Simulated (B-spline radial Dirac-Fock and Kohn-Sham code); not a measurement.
The Mβ (M4-N6) line from Np to Db

Model: Dirac-Fock (average of configuration) total-energy differences with a finite nucleus, the Breit interaction including its frequency dependence, and self-energy and vacuum-polarisation corrections. Program: a B-spline atomic structure program. Free neutral atoms. No correlation.

The screening constant σ is defined by E = 0.0486·Ry·(Z − σ)², the hydrogen-like form of Moseley's law.

| Z | element | computed (eV) | tabulated (eV) | √E | σ |
| --- | --- | --- | --- | --- | --- |
| 93 | Np | 3436.5 | 3435.0 | 58.62 | 20.92 |
| 94 | Pu | ? | ? | ? | ? |
| 95 | Am | 3636.4 | 3635.0 | 60.30 | 20.85 |
| 96 | Cm | 3738.7 | 3740.0 | 61.14 | 20.81 |
| 97 | Bk | 3842.5 | 3842.0 | 61.99 | 20.78 |
| 98 | Cf | 3947.9 | 3946.0 | 62.83 | 20.74 |
| 102 | No | 4384.9 | 4383.0 | 66.22 | 20.58 |
| 103 | Lr | 4498.2 | 4496.0 | 67.07 | 20.53 |
| 104 | Rf | 4613.2 | 4611.0 | 67.92 | 20.48 |
| 105 | Db | 4729.7 | – | 68.77 | 20.44 |

Task: Estimate the missing row, Pu.

Result: Computed 3535.7 eV, tabulated 3534.0 eV, √E = 59.46, σ = 20.88.

Tabulated energies: xraylib 4.2 line table, elements in their standard states.
